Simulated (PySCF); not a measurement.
Isomers of C7H10N2O.

All values: PBE0/pcSseg-1 (PySCF) at GFN2-xTB geometries, gas phase, one conformer each.

Question: Rank by dipole moment, lowest first.
A. `[CH2:1]=[CH:2][CH2:3][n:4]1[n:5][cH:6][cH:7][c:8]1[O:9][CH3:10]` with C1–C2–C3–N4 -125°, C2–C3–N4–N5 -84°, C7–C8–O9–C10 -2°
B. `[CH3:1][C:2](=[O:3])[c:4]1[cH:5][n:6][n:7]([CH3:8])[c:9]1[CH3:10]` with C1–C2–C4–C5 1°
C. `[CH3:1][CH2:2][c:3]1[cH:4][n:5][cH:6][c:7]([CH2:8][OH:9])[n:10]1` with C1–C2–C3–C4 85°, C6–C7–C8–O9 -179°, C7–C8–O9–H -1°
D. `[CH3:1][C:2](=[O:3])[c:4]1[cH:5][n:6]([CH3:7])[n:8][c:9]1[CH3:10]` with C1–C2–C4–C5 0°
E. `[CH3:1][CH2:2][c:3]1[cH:4][c:5]([CH:6]=[O:7])[n:8][n:9]1[CH3:10]` with C1–C2–C3–C4 1°, C4–C5–C6–O7 0°
F. `[CH3:1][CH2:2][c:3]1[n:4][n:5][c:6]([CH:7]2[CH2:8][CH2:9]2)[o:10]1` with C1–C2–C3–N4 -7°, N5–C6–C7–C8 -40°

Answer: C (2.06 D), B (2.55 D), A (3.00 D), F (3.20 D), D (4.97 D), E (6.01 D).

Question: Rank by LUMO energy, lowest first.
A. `[CH3:1][CH2:2][c:3]1[cH:4][n:5][cH:6][c:7]([CH2:8][OH:9])[n:10]1` with C1–C2–C3–C4 85°, C6–C7–C8–O9 -179°, C7–C8–O9–H -1°
B. `[CH2:1]=[CH:2][n:3]1[n:4][cH:5][c:6]([O:7][CH3:8])[c:9]1[CH3:10]` with C1–C2–N3–N4 0°, C5–C6–O7–C8 0°
C. `[CH2:1]=[CH:2][CH2:3][n:4]1[n:5][cH:6][cH:7][c:8]1[O:9][CH3:10]` with C1–C2–C3–N4 -125°, C2–C3–N4–N5 -84°, C7–C8–O9–C10 -2°
D. `[CH3:1][CH:2]([CH3:3])[O:4][c:5]1[cH:6][cH:7][n:8][n:9][cH:10]1` with C1–C2–O4–C5 160°, C2–O4–C5–C6 179°
E. `[CH3:1][CH2:2][c:3]1[n:4][n:5][c:6]([CH:7]2[CH2:8][CH2:9]2)[o:10]1` with C1–C2–C3–N4 -7°, N5–C6–C7–C8 -40°
F. `[CH3:1][O:2][c:3]1[cH:4][cH:5][n:6][n:7]1[CH:8]1[CH2:9][CH2:10]1` with C1–O2–C3–C4 1°, N6–N7–C8–C9 -33°

Answer: A (-1.50 eV), D (-1.09 eV), B (-0.61 eV), E (-0.08 eV), C (0.20 eV), F (0.89 eV).

Question: Rank by HOMO–LUMO gap, highest first.
A. `[CH3:1][CH:2]([CH3:3])[O:4][c:5]1[cH:6][cH:7][n:8][n:9][cH:10]1` with C1–C2–O4–C5 160°, C2–O4–C5–C6 179°
B. `[CH3:1][CH2:2][c:3]1[n:4][n:5][c:6]([CH:7]2[CH2:8][CH2:9]2)[o:10]1` with C1–C2–C3–N4 -7°, N5–C6–C7–C8 -40°
C. `[CH3:1][O:2][c:3]1[cH:4][cH:5][n:6][n:7]1[CH:8]1[CH2:9][CH2:10]1` with C1–O2–C3–C4 1°, N6–N7–C8–C9 -33°
D. `[CH3:1][C:2](=[O:3])[c:4]1[cH:5][n:6]([CH3:7])[n:8][c:9]1[CH3:10]` with C1–C2–C4–C5 0°
E. `[CH3:1][CH2:2][c:3]1[cH:4][n:5][cH:6][c:7]([CH2:8][OH:9])[n:10]1` with C1–C2–C3–C4 85°, C6–C7–C8–O9 -179°, C7–C8–O9–H -1°
F. `[CH3:1]/[N:2]=[CH:3]\[C@@H:4]1[CH:5]=[CH:6][C@@H:7]1[NH:8][CH:9]=[O:10]` with N2–C3–C4–C5 177°, C6–C7–N8–C9 148°, C7–N8–C9–O10 -3°

Answer: C (7.24 eV), B (7.07 eV), F (6.52 eV), D (6.14 eV), E (5.88 eV), A (5.42 eV).

All values together:

```json
{"SMILES": "COc1ccnn1C1CC1", "μ (D)": "2.82", "HOMO (eV)": "-6.34", "LUMO (eV)": "0.89", "lowest IAO charge (e)": "-0.331 (O)", "highest IAO charge (e)": "+0.247 (C)", "lowest Hirshfeld charge (e)": "-0.143 (N)", "highest Hirshfeld charge (e)": "+0.101 (C)"}
{"SMILES": "C=Cn1ncc(OC)c1C", "μ (D)": "1.59", "HOMO (eV)": "-5.99", "LUMO (eV)": "-0.61", "lowest IAO charge (e)": "-0.439 (C)", "highest IAO charge (e)": "+0.175 (H)", "lowest Hirshfeld charge (e)": "-0.138 (N)", "highest Hirshfeld charge (e)": "+0.058 (H)"}
{"SMILES": "C=CCn1nccc1OC", "μ (D)": "3.00", "HOMO (eV)": "-6.36", "LUMO (eV)": "0.20", "lowest IAO charge (e)": "-0.330 (C/O)", "highest IAO charge (e)": "+0.247 (C)", "lowest Hirshfeld charge (e)": "-0.162 (N)", "highest Hirshfeld charge (e)": "+0.101 (C)"}
{"SMILES": "CCc1cc(C=O)nn1C", "μ (D)": "6.01", "HOMO (eV)": "-7.21", "LUMO (eV)": "-1.13", "lowest IAO charge (e)": "-0.414 (C)", "highest IAO charge (e)": "+0.244 (C)", "lowest Hirshfeld charge (e)": "-0.242 (O)", "highest Hirshfeld charge (e)": "+0.109 (C)"}
{"SMILES": "CC(=O)c1cn(C)nc1C", "μ (D)": "4.97", "HOMO (eV)": "-7.10", "LUMO (eV)": "-0.96", "lowest IAO charge (e)": "-0.479 (C)", "highest IAO charge (e)": "+0.376 (C)", "lowest Hirshfeld charge (e)": "-0.238 (O)", "highest Hirshfeld charge (e)": "+0.151 (C)"}
{"SMILES": "CC(C)Oc1ccnnc1", "μ (D)": "4.90", "HOMO (eV)": "-6.51", "LUMO (eV)": "-1.09", "lowest IAO charge (e)": "-0.435 (C)", "highest IAO charge (e)": "+0.204 (C)", "lowest Hirshfeld charge (e)": "-0.127 (N)", "highest Hirshfeld charge (e)": "+0.087 (C)"}
{"SMILES": "C/N=C\\[C@@H]1C=C[C@@H]1NC=O", "μ (D)": "3.03", "HOMO (eV)": "-6.87", "LUMO (eV)": "-0.35", "lowest IAO charge (e)": "-0.486 (O)", "highest IAO charge (e)": "+0.307 (C)", "lowest Hirshfeld charge (e)": "-0.280 (O)", "highest Hirshfeld charge (e)": "+0.137 (C)"}
{"SMILES": "CCc1cncc(CO)n1", "μ (D)": "2.06", "HOMO (eV)": "-7.38", "LUMO (eV)": "-1.50", "lowest IAO charge (e)": "-0.557 (O)", "highest IAO charge (e)": "+0.343 (H)", "lowest Hirshfeld charge (e)": "-0.245 (O)", "highest Hirshfeld charge (e)": "+0.121 (H)"}
{"SMILES": "CC(=O)c1cnn(C)c1C", "μ (D)": "2.55", "HOMO (eV)": "-7.10", "LUMO (eV)": "-0.85", "lowest IAO charge (e)": "-0.477 (C)", "highest IAO charge (e)": "+0.378 (C)", "lowest Hirshfeld charge (e)": "-0.242 (O)", "highest Hirshfeld charge (e)": "+0.152 (C)"}
{"SMILES": "CCc1nnc(C2CC2)o1", "μ (D)": "3.20", "HOMO (eV)": "-7.15", "LUMO (eV)": "-0.08", "lowest IAO charge (e)": "-0.414 (C)", "highest IAO charge (e)": "+0.290 (C)", "lowest Hirshfeld charge (e)": "-0.159 (N)", "highest Hirshfeld charge (e)": "+0.129 (C)"}
```

Conformers: `[CH3:1][O:2][c:3]1[cH:4][cH:5][n:6][n:7]1[CH:8]1[CH2:9][CH2:10]1` with C1–O2–C3–C4 1°, N6–N7–C8–C9 -33°; `[CH2:1]=[CH:2][n:3]1[n:4][cH:5][c:6]([O:7][CH3:8])[c:9]1[CH3:10]` with C1–C2–N3–N4 0°, C5–C6–O7–C8 0°; `[CH2:1]=[CH:2][CH2:3][n:4]1[n:5][cH:6][cH:7][c:8]1[O:9][CH3:10]` with C1–C2–C3–N4 -125°, C2–C3–N4–N5 -84°, C7–C8–O9–C10 -2°; `[CH3:1][CH2:2][c:3]1[cH:4][c:5]([CH:6]=[O:7])[n:8][n:9]1[CH3:10]` with C1–C2–C3–C4 1°, C4–C5–C6–O7 0°; `[CH3:1][C:2](=[O:3])[c:4]1[cH:5][n:6]([CH3:7])[n:8][c:9]1[CH3:10]` with C1–C2–C4–C5 0°; `[CH3:1][CH:2]([CH3:3])[O:4][c:5]1[cH:6][cH:7][n:8][n:9][cH:10]1` with C1–C2–O4–C5 160°, C2–O4–C5–C6 179°; `[CH3:1]/[N:2]=[CH:3]\[C@@H:4]1[CH:5]=[CH:6][C@@H:7]1[NH:8][CH:9]=[O:10]` with N2–C3–C4–C5 177°, C6–C7–N8–C9 148°, C7–N8–C9–O10 -3°; `[CH3:1][CH2:2][c:3]1[cH:4][n:5][cH:6][c:7]([CH2:8][OH:9])[n:10]1` with C1–C2–C3–C4 85°, C6–C7–C8–O9 -179°, C7–C8–O9–H -1°; `[CH3:1][C:2](=[O:3])[c:4]1[cH:5][n:6][n:7]([CH3:8])[c:9]1[CH3:10]` with C1–C2–C4–C5 1°; `[CH3:1][CH2:2][c:3]1[n:4][n:5][c:6]([CH:7]2[CH2:8][CH2:9]2)[o:10]1` with C1–C2–C3–N4 -7°, N5–C6–C7–C8 -40°.

Time and hardware: 10 timed runs behind this (PBE0/pcSseg-1 NMR shielding; inputs of 20 atoms) took 33 s to 2.3 min of wall time each (median 49 s), on one thread of various Arm Neoverse and Intel Xeon processors (where recorded). Some hosts were shared with other jobs, which can slow a run.
